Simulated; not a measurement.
# Interaction energy ladder

The pair of F⁻ (SMILES [F-], atom 1) and CH$_{6}$OSi (SMILES CO[SiH3], atoms 2–10), both closed shells, in one local arrangement (a lower one may exist), relaxed at PBE0-D4/def2-TZVPD:

```tsv
atom	x (Å)	y (Å)	z (Å)
F1	0.2171	-0.7008	-1.4461
C2	-1.1722	0.9778	0.0019
O3	-0.1485	0.3856	0.7330
Si4	0.9656	-0.7616	0.1212
H5	-0.8033	1.5505	-0.8604
H6	-1.7155	1.6695	0.6629
H7	-1.8924	0.2469	-0.3914
H8	1.6005	-0.7783	1.5475
H9	2.2739	-0.3346	-0.5288
H10	0.6749	-2.2551	0.1601
```

Program: an electronic-structure code. Basis: def2-TZVPPD, with def2-QZVPPD for the basis limit. Cores are frozen in the correlated methods. B3LYP uses VWN-RPA correlation. Extrapolation: Hartree–Fock as exp(−7.88 √X), correlation as X^−2.97. Interaction energies count from these two fragments, frozen as in the pair, with the counterpoise correction; negative means bound.

(1) What is the interaction energy by CCSD(T) at an estimated basis limit (MP2 extrapolated from triple and quadruple zeta, plus CCSD(T) − MP2 in triple zeta)? (An estimate is asked for; the value comes from the calculation.)

(2) Which atoms make the shortest contact between the fragments?

The T1 diagnostic stays at or below 0.025.

Answers

(1) The calculation gives: -318.4 kJ/mol. Hartree–Fock alone gives -326.9 kJ/mol at the basis limit. It counts from the two fragments frozen as in the pair.

The same quantity by other methods in triple zeta, and each one's difference from that estimate:
```csv
method,E_int (kJ/mol),difference
PBE-D4,-288.3,30.2
revPBE-D4,-283.4,35.0
BLYP-D4,-275.1,43.3
r2SCAN-D4,-318.0,0.4
B97M-V,-325.8,-7.4
PBE0-D4,-313.5,5.0
B3LYP-D4,-299.2,19.2
HSE06-D4,-313.1,5.3
wB97X-V,-311.9,6.6
wB97M-V,-315.8,2.6
B2PLYP,-296.3,22.1
HF,-322.8,-4.4
MP2,-303.1,15.3
CCSD,-309.1,9.3
CCSD(T),-305.4,13.0
```
Differences are method less estimate.

(2) F1 and Si4, 1.74 Å apart.

Energy to bend the free fragments (PBE0-D4 minima) into their shapes in the pair, CCSD(T)/def2-TZVPPD: CH$_{6}$OSi 126.0 kJ/mol. This must be added to the interaction energy to get the binding energy from relaxed fragments.

Basis-set superposition shift (counterpoise-corrected less uncorrected): CCSD(T) 9.4; MP2 9.4; HF 0.6; PBE0-D4 0.8; wB97M-V 0.6 kJ/mol.

For scale, one of the runs: CCSD(T)/def2-TZVPPD, 267 basis functions, launched by `dft run in.yaml --threads 4 --pin off --events-out ev --progress --plain --max-ram 9574MiB`. The run took 93 s on 4 CPU threads of an Intel Xeon Platinum 8488C (shared host), with 6.9 GiB of host memory at its peak.
